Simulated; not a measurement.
Reactions of `[SiH3][GeH2][Cl]`.

Program: an electronic-structure code. Geometries: PBE0-D4/def2-TZVP. ΔE: electronic, gas phase. CBS: MP2 limit from def2 TZ/QZ plus the TZ coupled-cluster correction, frozen cores. This one scheme is used for every species. Double bonds are as drawn, so ΔE can hold a change between cis and trans. DFT in def2-TZVPP. B3LYP here is the variant with VWN-RPA as its local correlation; programs differ in this. Elements past krypton have def2 core potentials. For Br, Cd, Ge, I outer-core shells are correlated without core-valence functions, which leaves a few kJ/mol of doubt a bond. Scalar relativity is left out up to krypton. Each species was taken in one conformer, which may not be the lowest. Close contacts that the SMILES don't draw, and that count in the energies: S···B 2.14 Å in `BCSBO`.

```tsv
reaction	CCSD(T)/CBS(def2) (kJ/mol)
`[SiH3][GeH2][Cl]` + CH₃SH → `C[S][GeH2][Cl]` + SiH₄	-37
`[SiH3][GeH2][Cl]` + `C[SiH2]BN` → `C[SiH]([SiH3])BN` + `[Cl][GeH3]`	13
`[SiH3][GeH2][Cl]` + `[AlH2]/[N]=C\S` → `S/C=[N]/[GeH2][Cl]` + `[AlH2][SiH3]`	93
`[SiH3][GeH2][Cl]` + `O[SiH](O)Br` → `O[SiH](Br)O[SiH3]` + `[Cl][GeH3]`	-86
`[SiH3][GeH2][Cl]` + `CCC(O)(O)F` → `C[CH2][GeH2][SiH3]` + `OC(O)(F)Cl`	?
`[SiH3][GeH2][Cl]` + `C[S][Cd][Cl]` → `C[S][GeH2][SiH3]` + `[Cl][Cd][Cl]`	-14
`[SiH3][GeH2][Cl]` + `ClC(Cl)I` → `Cl[SiH2][GeH2][Cl]` + `ClCI`	-170
`[SiH3][GeH2][Cl]` + CH₃NH₂ → `C[NH][GeH2][Cl]` + SiH₄	?
`[SiH3][GeH2][Cl]` + `BCSBO` → `B[CH2][GeH2][Cl]` + `OBS[SiH3]`	-72
`[SiH3][GeH2][Cl]` + `N=CCl` → `[SiH3]/N=C/Cl` + `[Cl][GeH3]`	?
```

**Question.** Fill in the missing values. (An estimate is asked.)

**Answer.** Computed: `[SiH3][GeH2][Cl]` + `CCC(O)(O)F` → `C[CH2][GeH2][SiH3]` + `OC(O)(F)Cl`: +137.1 kJ/mol; `[SiH3][GeH2][Cl]` + CH₃NH₂ → `C[NH][GeH2][Cl]` + SiH₄: -5.2 kJ/mol; `[SiH3][GeH2][Cl]` + `N=CCl` → `[SiH3]/N=C/Cl` + `[Cl][GeH3]`: -26.1 kJ/mol.

Largest T1 diagnostic: 0.015, for `[AlH2]/[N]=C\S`.

Wall times of runs on species here (3 to 15 atoms): PBE0-D4/def2-TZVPP single point (28 runs), 0.35 to 6.5 s each on 2 to 4 threads, plus one NVIDIA H100 GPU for 2 of the runs; PBE0-D4/def2-TZVP vibrational analysis (23 runs), 7.5 s to 11 min each on 2 to 4 threads. They ran on various AMD EPYC, Arm Neoverse and Intel Xeon processors (where recorded). Some hosts and some GPUs were shared, so the times are rough. The program was a development build.
